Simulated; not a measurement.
The potassium ion K+, configuration [Ne] 3p6 4s2 (not the ground configuration). All-electron calculation, scalar-relativistic Kohn-Sham, LDA (Slater exchange, Perdew-Zunger correlation), spin-polarised, spherical densities, point nucleus. Program: a radial shooting solver on a logarithmic mesh with Libxc functionals.

Local quantities along the radius. ELF = 1/(1 + alpha^2) is the electron localisation function; alpha = (tau - tau_W)/tau_unif compares the Pauli kinetic energy density with that of the uniform gas (summed over spins); r v_xc is r times the local exchange-correlation potential of spin up (hartree bohr); s = |grad rho|/(2 (3 pi^2)^(1/3) rho^(4/3)) is the reduced gradient; -r V(r) is the screened charge that the Kohn-Sham potential of spin up presents (atomic units). tau is taken from the large components.

| r (bohr) | ELF | alpha | r v_xc | s | -r V(r) |
|---|---|---|---|---|---|
| 0.004483 | 1.000 | 0.01381 | -0.07069 | 0.4310 | 18.74 |
| 0.005837 | 1.000 | 0.01464 | -0.09034 | 0.4286 | 18.66 |
| 0.007601 | 1.000 | 0.01591 | -0.1149 | 0.4306 | 18.55 |
| 0.009897 | 1.000 | 0.01783 | -0.1451 | 0.4371 | 18.42 |
| 0.01289 | 1.000 | 0.02075 | -0.1817 | 0.4489 | 18.24 |
| 0.01678 | 0.999 | 0.02536 | -0.2250 | 0.4671 | 18.01 |
| 0.02185 | 0.999 | 0.03300 | -0.2746 | 0.4934 | 17.72 |
| 0.02845 | 0.998 | 0.04654 | -0.3289 | 0.5306 | 17.35 |
| 0.03705 | 0.995 | 0.07273 | -0.3848 | 0.5825 | 16.89 |
| 0.04824 | 0.984 | 0.1289 | -0.4371 | 0.6525 | 16.33 |
| 0.06282 | 0.935 | 0.2631 | -0.4795 | 0.7392 | 15.65 |
| 0.0818 | 0.736 | 0.5987 | -0.5080 | 0.8140 | 14.86 |
| 0.1065 | 0.382 | 1.272 | -0.5294 | 0.7735 | 13.93 |
| 0.1387 | 0.262 | 1.678 | -0.5699 | 0.5241 | 12.89 |
| 0.1806 | 0.441 | 1.125 | -0.6532 | 0.3180 | 11.73 |
| 0.2352 | 0.726 | 0.6151 | -0.7575 | 0.3421 | 10.50 |
| 0.3062 | 0.841 | 0.4349 | -0.8315 | 0.4953 | 9.236 |
| 0.3987 | 0.811 | 0.4827 | -0.8331 | 0.7384 | 8.018 |
| 0.5192 | 0.437 | 1.135 | -0.7589 | 1.023 | 6.870 |
| 0.676 | 0.111 | 2.835 | -0.6989 | 0.7637 | 5.801 |
| 0.8803 | 0.355 | 1.349 | -0.7714 | 0.3195 | 4.860 |
| 1.146 | 0.696 | 0.6607 | -0.8619 | 0.5120 | 4.001 |
| 1.493 | 0.598 | 0.8203 | -0.8521 | 0.8737 | 3.241 |
| 1.944 | 0.208 | 1.950 | -0.7594 | 1.177 | 2.621 |
| 2.531 | 0.153 | 2.349 | -0.7080 | 0.8917 | 2.189 |
| 3.295 | 0.743 | 0.5887 | -0.7187 | 0.9362 | 1.928 |
| 4.291 | 0.990 | 0.1022 | -0.6595 | 1.719 | 1.720 |
| 5.587 | 1.000 | 0.02019 | -0.4951 | 3.709 | 1.505 |
| 7.275 | 1.000 | 0.004468 | -0.2875 | 9.875 | 1.288 |
| 9.473 | 1.000 | 0.0009885 | -0.1201 | 35.38 | 1.120 |

On this mesh the ELF has minima near r = 0.14, 0.68, 2.2 bohr, which separate the shells, and maxima near 0.35 (0.85), 1.1 (0.70).

Self-consistent cycle (total energy in hartree, residual of the potential): 1: -597.368036, 1e+00; 2: -597.423719, 7e-01; 3: -597.453483, 1e-01; 4: -597.454229, 3e-03; 5: -597.454227, 2e-03; 6: -597.454229, 5e-04; 7: -597.454228, 6e-06; 8: -597.454228, 2e-06; 9: -597.454228, 1e-06; 10: -597.454228, 4e-07; 11: -597.454228, 1e-07; 12: -597.454228, 5e-10.

Time and hardware: the calculation behind this took 0.12 s of wall time on one thread (processor not recorded).
